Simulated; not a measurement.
The numbers below are computed, except where a source is named.
Sm, 62 electrons, occupied as [Kr] 4d10 4f6 5s2 5p5.5 6s2 5d0.5 (fractional occupations, a model configuration).

Level of theory: Dirac Kohn-Sham, exchange-only B88, spin-unpolarised, spherical densities, point nucleus; open shells fill j = l - 1/2 first (a radial shooting solver on a logarithmic mesh with Libxc functionals).

Energy parts (Ry):
| part | energy |
|---|---|
| total | -20863.5596 |
| kinetic | 22632.3706 |
| electron-nucleus | -51130.7810 |
| Hartree | 8102.5863 |
| exchange | -467.7355 |

Orbitals (lengths in bohr, moments of r in powers of bohr; r(90%) holds 90 % of the orbital's charge):
1s1/2: occ. 2; eigenvalue (Ry) -3427.967; <r^2> 0.0007046; <r> 0.02274; r(90%) 0.0411; small-component weight 5.31e-02
2s1/2: occ. 2; eigenvalue (Ry) -559.8873; <r^2> 0.01105; <r> 0.09648; r(90%) 0.150; small-component weight 1.17e-02
2p1/2: occ. 2; eigenvalue (Ry) -530.6960; <r^2> 0.008047; <r> 0.08072; r(90%) 0.133; small-component weight 1.17e-02
2p3/2: occ. 4; eigenvalue (Ry) -486.3674; <r^2> 0.009289; <r> 0.08735; r(90%) 0.142; small-component weight 1.09e-02
3s1/2: occ. 2; eigenvalue (Ry) -122.6353; <r^2> 0.07418; <r> 0.2546; r(90%) 0.374; small-component weight 3.66e-03
3p1/2: occ. 2; eigenvalue (Ry) -110.0769; <r^2> 0.06934; <r> 0.2442; r(90%) 0.367; small-component weight 3.60e-03
3p3/2: occ. 4; eigenvalue (Ry) -101.1025; <r^2> 0.07655; <r> 0.2569; r(90%) 0.385; small-component weight 3.38e-03
3d3/2: occ. 4; eigenvalue (Ry) -79.32481; <r^2> 0.06157; <r> 0.2286; r(90%) 0.357; small-component weight 3.26e-03
3d5/2: occ. 6; eigenvalue (Ry) -77.37546; <r^2> 0.06360; <r> 0.2326; r(90%) 0.362; small-component weight 3.19e-03
4s1/2: occ. 2; eigenvalue (Ry) -24.35909; <r^2> 0.3789; <r> 0.5792; r(90%) 0.833; small-component weight 1.15e-03
4p1/2: occ. 2; eigenvalue (Ry) -19.54689; <r^2> 0.4009; <r> 0.5934; r(90%) 0.864; small-component weight 1.08e-03
4p3/2: occ. 4; eigenvalue (Ry) -17.57617; <r^2> 0.4408; <r> 0.6224; r(90%) 0.906; small-component weight 9.99e-04
4d3/2: occ. 4; eigenvalue (Ry) -9.66067; <r^2> 0.5139; <r> 0.6652; r(90%) 1.00; small-component weight 8.39e-04
4d5/2: occ. 6; eigenvalue (Ry) -9.30893; <r^2> 0.5300; <r> 0.6756; r(90%) 1.02; small-component weight 8.18e-04
5s1/2: occ. 2; eigenvalue (Ry) -3.18754; <r^2> 2.231; <r> 1.408; r(90%) 2.03; small-component weight 2.42e-04
5p1/2: occ. 2; eigenvalue (Ry) -1.89604; <r^2> 2.875; <r> 1.590; r(90%) 2.34; small-component weight 1.89e-04
5p3/2: occ. 3.5; eigenvalue (Ry) -1.63357; <r^2> 3.241; <r> 1.687; r(90%) 2.48; small-component weight 1.69e-04
6s1/2: occ. 2; eigenvalue (Ry) -0.23600; <r^2> 21.09; <r> 4.295; r(90%) 6.40; small-component weight 2.54e-05
4f5/2: occ. 6; eigenvalue (Ry) -0.20937; <r^2> 1.399; <r> 1.002; r(90%) 1.76; small-component weight 4.37e-04
4f7/2: occ. 0; eigenvalue (Ry) -0.16966; <r^2> 1.475; <r> 1.023; r(90%) 1.81; small-component weight 4.27e-04
5d3/2: occ. 0.5; eigenvalue (Ry) -0.11559; <r^2> 12.72; <r> 3.171; r(90%) 5.30; small-component weight 5.29e-05
5d5/2: occ. 0; eigenvalue (Ry) -0.10147; <r^2> 13.89; <r> 3.304; r(90%) 5.56; small-component weight 4.90e-05
6p1/2: occ. 0; eigenvalue (Ry) -0.07099; <r^2> 44.61; <r> 6.157; r(90%) 9.55; small-component weight 1.18e-05
6p3/2: occ. 0; eigenvalue (Ry) -0.05863; <r^2> 52.23; <r> 6.653; r(90%) 10.4; small-component weight 1.01e-05

The highest occupied level is 5d3/2 at -1.573 eV. The configuration is held as typed, so some empty levels lie below it. Summed over all electrons, <r^2> = 88.35 bohr^2, which gives a Langevin (diamagnetic) susceptibility term of -70 x 10^-6 cm^3/mol. The density falls to 0.001 e/bohr^3 at r = 5.34 bohr.

Run on one thread of a shared host, so times are rough (Arm Neoverse N1): 0.27 s of CPU time, 0.27 s wall, 14 iterations on 2728 mesh points.
